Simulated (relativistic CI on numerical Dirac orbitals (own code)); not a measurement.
# Slater and spin-orbit integrals, Lv⁴⁴⁺

Method of calculation: Dirac-Coulomb-Breit CI, KLI orbitals optimised for each configuration, model QED, unscaled Slater integrals (own radial code, finite nucleus).

Slater integrals F^k, G^k are unscaled and averaged over j, outside the closed core [Kr] 4d10 4f14; ζ comes from projecting the Hamiltonian with its Breit term on Σ l·s of the shell.

- 5s²5p⁶5d⁴: F^2(5d,5d) = 210740, F^4(5d,5d) = 146230, ζ(5d) = 160810 cm⁻¹; <r>(5d) = 0.4878, <r^2>(5d) = 0.2682 (bohr units).
- 5s²5p⁶5d³5f: F^2(5d,5d) = 210720, F^4(5d,5d) = 146210, ζ(5d) = 161030, F^2(5d,5f) = 204380, F^4(5d,5f) = 140400, G^1(5d,5f) = 249600, G^3(5d,5f) = 162310, G^5(5d,5f) = 119640, ζ(5f) = 31194 cm⁻¹; <r>(5d) = 0.4879, <r^2>(5d) = 0.2682, <r>(5f) = 0.504, <r^2>(5f) = 0.2883 (bohr units).
- 5s²5p⁵5d⁵: ζ(5p) = 1.7291e+06, F^2(5d,5d) = 210810, F^4(5d,5d) = 146270, F^2(5p,5d) = 216020, G^1(5p,5d) = 261190, G^3(5p,5d) = 167700, ζ(5d) = 161410 cm⁻¹; <r>(5p) = 0.4493, <r^2>(5p) = 0.2273, <r>(5d) = 0.4876, <r^2>(5d) = 0.268 (bohr units).

Give the Racah parameters of the d shell in 5s²5p⁶5d⁴.

B = F²/49 − 5F⁴/441 = 2643 cm⁻¹ and C = 35F⁴/441 = 11605 cm⁻¹.

Averages of the first 10 configurations, taken without configuration mixing, which lowers the lowest level and can move excited configurations by several eV; other configurations of the list can lie among them:

```json
{"Configuration": "5s²5p⁶5d⁴", "Parity": "even", "States": "210", "Average energy above the lowest level (eV)": "122.2"}
{"Configuration": "5s²5p⁶5d³5f", "Parity": "odd", "States": "1680", "Average energy above the lowest level (eV)": "380.4"}
{"Configuration": "5s²5p⁵5d⁵", "Parity": "odd", "States": "1512", "Average energy above the lowest level (eV)": "448.3"}
{"Configuration": "5s²5p⁶5d³5g", "Parity": "even", "States": "2160", "Average energy above the lowest level (eV)": "617.4"}
{"Configuration": "5s²5p⁶5d³6s", "Parity": "even", "States": "240", "Average energy above the lowest level (eV)": "454.6"}
{"Configuration": "5s5p⁶5d⁵", "Parity": "even", "States": "504", "Average energy above the lowest level (eV)": "792.8"}
{"Configuration": "5s²5p⁶5d²5f6s", "Parity": "odd", "States": "1260", "Average energy above the lowest level (eV)": "714.0"}
{"Configuration": "5s²5p⁶5d³6p", "Parity": "odd", "States": "720", "Average energy above the lowest level (eV)": "611.1"}
{"Configuration": "5s5p⁶5d⁴5f", "Parity": "odd", "States": "5880", "Average energy above the lowest level (eV)": "1049.4"}
{"Configuration": "5s²5p⁶5d²6s6p", "Parity": "odd", "States": "540", "Average energy above the lowest level (eV)": "945.0"}
```

The run behind this took 2.5 s on one thread of Intel Xeon Platinum 8488C (Sapphire Rapids). The host was shared with other jobs.
